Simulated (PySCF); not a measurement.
**How good is the calculation?**

Atom-mapped SMILES (the numbers label the heavy atoms): `[NH2:1][c:2]1[cH:3][cH:4][cH:5][cH:6][c:7]1[Br:8]`. Each H is labelled by its parent atom.

Measured values that the calculation should reproduce: δ 13C C7 109.5 ppm (measured; solution, CDCl3; Viesser, Ducati, Tormena, Autschbach, PCCP 2018 (ESI)).
δ 13C C7 107.4 ppm (measured; solution, DMSO-d6; Viesser, Ducati, Tormena, Autschbach, PCCP 2018 (ESI)).

Single conformer, no solvent, fast rotation and ring inversion assumed for equivalent nuclei, no relativistic terms. Shielding tensors at PBE0/pcSseg-1 (GIAO); geometry from PBE0-D3(BJ)/def2-SVP; PySCF 2.14.

(1) What does the calculation give, and how does it compare?

(2) How far are the unscaled 13C shifts from the references?

Results:

(1) 
Reference values: measured (solution, CDCl3; Viesser, Ducati, Tormena, Autschbach, PCCP 2018 (ESI)).
```json
{"atoms": "C7", "quantity": "δ 13C", "reference": "109.5", "computed": "121.8", "computed, scaled": "103.9"}
```

Reference values: measured (solution, DMSO-d6; Viesser, Ducati, Tormena, Autschbach, PCCP 2018 (ESI)).
| atoms | quantity | reference | computed | computed, scaled |
| --- | --- | --- | --- | --- |
| C7 | δ 13C | 107.4 | 121.8 | 103.9 |

Computed shifts are σ(ref) − σ with the named reference compound (TMS for H and C) calculated as an isolated molecule at the same level. The measured values may be among those fitted. Scaled to experiment by linear calibration (H and C: mostly CDCl3 data, vs TMS): 13C: δ = 177.62 − 0.967σ -13.2 per attached Br (rms 1.9 ppm, 903 shifts, 2.3 ppm with the 23 outliers that the fit left out). Occasional misses reach two or three times the rms, and more in compound classes unlike the fitted ones.

(2) Mean signed difference +13.35 ppm, mean absolute 13.35 ppm over 2 comparisons; the largest is +14.4 ppm at C7 (aromatic carbon bearing bromine).

Spin–orbit coupling is missing: it shields a carbon bonded to bromine, so the measured shift of such a carbon is lower than the computed one.

Cost: the PBE0/pcSseg-1 NMR shielding run behind this (14 atoms in its input) took 23 s on one thread (processor not recorded).
